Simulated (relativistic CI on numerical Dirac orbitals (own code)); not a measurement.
**Sensitivity of the levels of Es24+ to α and to the nuclear radius**

Calculated at this level of theory: Dirac-Coulomb-Breit CI, orbitals from a KLI potential per configuration, derivatives by finite differences, unscaled Slater integrals, QED left out (own radial code, finite nucleus).

Configurations in the expansion (outside the closed core [Kr] 4d10 4f14): 5s²5p⁶5d⁷, 5s²5p⁶5d⁶5f, 5s²5p⁵5d⁸, 5s²5p⁴5d⁹, 5s²5p⁶5d⁶6s, 5s5p⁶5d⁸, 5s²5p⁶5d⁵6s², 5p⁶5d⁹. Levels of other configurations are missing.

With x = (α/α₀)² − 1 an excitation energy changes as ω = ω₀ + qx; K = 2q/ω₀ is the relative enhancement. Terms are leading LS components, so labels can repeat. The field-shift factor is F = δν/δ⟨r²⟩ for the transition from the lowest level.

Lowest level 5s²5p⁶5d⁷ ⁴F9/2.

| Level | ω₀ (cm⁻¹) | q (cm⁻¹) | K | F (GHz/fm²) |
| --- | --- | --- | --- | --- |
| 5s²5p⁶5d⁷ ²P3/2 | 23126 | 116.9 | 0.0101 | -0.682 |
| 5s²5p⁶5d⁷ ²D5/2 | 37542 | 4204 | 0.224 | 1.6 |
| 5s²5p⁶5d⁷ ⁴F7/2 | 123712 | 133000 | 2.15 | 22.3 |
| 5s²5p⁶5d⁷ ²H9/2 | 140989 | 130100 | 1.85 | 22.4 |
| 5s²5p⁶5d⁷ ⁴P3/2 | 142284 | 133100 | 1.87 | 23.9 |
| 5s²5p⁶5d⁷ ⁴P5/2 | 147203 | 135100 | 1.84 | 24.6 |
| 5s²5p⁶5d⁷ ⁴P1/2 | 150002 | 132700 | 1.77 | 21.4 |
| 5s²5p⁶5d⁷ ²H11/2 | 160617 | 130900 | 1.63 | 23.6 |
| 5s²5p⁶5d⁷ ²F7/2 | 170900 | 134500 | 1.57 | 24.8 |
| 5s²5p⁶5d⁷ ²F5/2 | 179262 | 128700 | 1.44 | 25.3 |
| 5s²5p⁶5d⁷ ²D3/2 | 214501 | 133900 | 1.25 | 26.8 |
| 5s²5p⁶5d⁷ ⁴F5/2 | 264061 | 263400 | 1.99 | 44.6 |
| 5s²5p⁶5d⁷ ⁴P3/2 | 271071 | 264900 | 1.95 | 44.3 |
| 5s²5p⁶5d⁷ ²P1/2 | 282979 | 266400 | 1.88 | 43.4 |
| 5s²5p⁶5d⁷ ²H9/2 | 286473 | 264000 | 1.84 | 46.2 |
| 5s²5p⁶5d⁷ ²F7/2 | 291507 | 260900 | 1.79 | 45.7 |
| 5s²5p⁶5d⁷ ²D5/2 | 340366 | 264300 | 1.55 | 47.2 |
| 5s²5p⁶5d⁷ ²D3/2 | 417713 | 397600 | 1.9 | 65.8 |
| 5s²5p⁵5d⁸ ⁴G°11/2 | 1100260 | 181100 | 0.329 | 92.5 |
| 5s²5p⁵5d⁸ ⁴F°9/2 | 1109272 | 150400 | 0.271 | 92.1 |
| 5s²5p⁵5d⁸ ²D°5/2 | 1110087 | 170700 | 0.308 | 92.5 |
| 5s²5p⁵5d⁸ ²P°1/2 | 1120110 | 150000 | 0.268 | 92 |
| 5s²5p⁵5d⁸ ²F°7/2 | 1123701 | 175300 | 0.312 | 92.7 |

At this charge energies of transitions that change n are usually good to better than 1 %, and those within a shell (Δn = 0) to a few per cent. Terms inside the open d or f shell come out 10 to 20 % too wide with unscaled integrals.
